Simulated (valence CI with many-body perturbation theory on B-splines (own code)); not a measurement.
The numbers below are computed, except where a source is named.
**Basis-set convergence for Mc XII**

Method: configuration interaction combined with many-body perturbation theory (CI+MBPT): four valence electrons over a frozen Dirac-Fock core [Rn] 5f14, a basis of 7 s, 7 p, 8 d, 6 f, 4 g, 1 h functions for each j, with the one-electron correlation potential Σ1 (screened to all orders), the two-electron term Σ2, the three-electron term Σ3, Breit, model QED; selected single and double excitations, second order for the rest, scaled by the run's own slope (own B-spline code, finite nucleus).

No measured levels were compared; by estimate terms of the open shell hold to 2 to 4 % of their energy, and close levels can change places. Only levels of the ground parity were solved; by the run's estimate the other parity begins above the list, which can be wrong where configurations are misplaced. The start configuration was taken from a lighter ion of the sequence.

The reference run has the lowest level (6d3/2^4) J=0 and an ionisation energy of 182.953 eV. Its largest variational space holds 20000 state functions.

Levels are named by their leading jj configuration (3d3/2^4 stands for four electrons in 3d with j = 3/2), which in mixed levels can hold well under half, so a name can repeat and another be missing. Letters in brackets count levels of one name in rising energy.

Changed runs:
A. basis 6 s, 6 p, 5 d, 5 f, 1 g
B. basis 5 s, 5 p, 4 d, 4 f

Excitation energies of the reference run in cm⁻¹, and shifts in cm⁻¹:

| Level | Reference | A | B |
| --- | --- | --- | --- |
| (6d3/2^3 6d5/2) J=1 | 43597 | -213 | -437 |
| (6d3/2^3 6d5/2) J=4 | 58383 | +29 | +712 |
| (6d3/2^3 6d5/2) J=2 | 58397 | -106 | +302 |
| (6d3/2^3 6d5/2) J=3 | 62786 | -26 | +683 |
| (6d3/2^2 6d5/2^2) J=0 [a] | 97950 | -221 | -406 |
| (6d3/2^2 6d5/2^2) J=2 [a] | 98795 | -168 | +215 |
| (6d3/2^2 6d5/2^2) J=4 [a] | 101656 | -175 | +171 |
| (6d3/2^2 6d5/2^2) J=3 [a] | 102772 | -192 | +256 |
| (6d3/2^2 6d5/2^2) J=5 | 108587 | -47 | +931 |
| (6d3/2^2 6d5/2^2) J=1 | 110603 | -117 | +505 |
| (6d3/2^2 6d5/2^2) J=6 | 112903 | +45 | +1339 |
| (6d3/2^2 6d5/2^2) J=3 [b] | 116120 | -4.6 | +1239 |
| Ionisation energy (eV) | 182.953 | -0.066 | -0.136 |

Run times: 3 timed runs behind this took 1.8 to 2.9 min of wall time each, on one thread of Arm Neoverse N1. The hosts were shared with other jobs, which can slow a run.
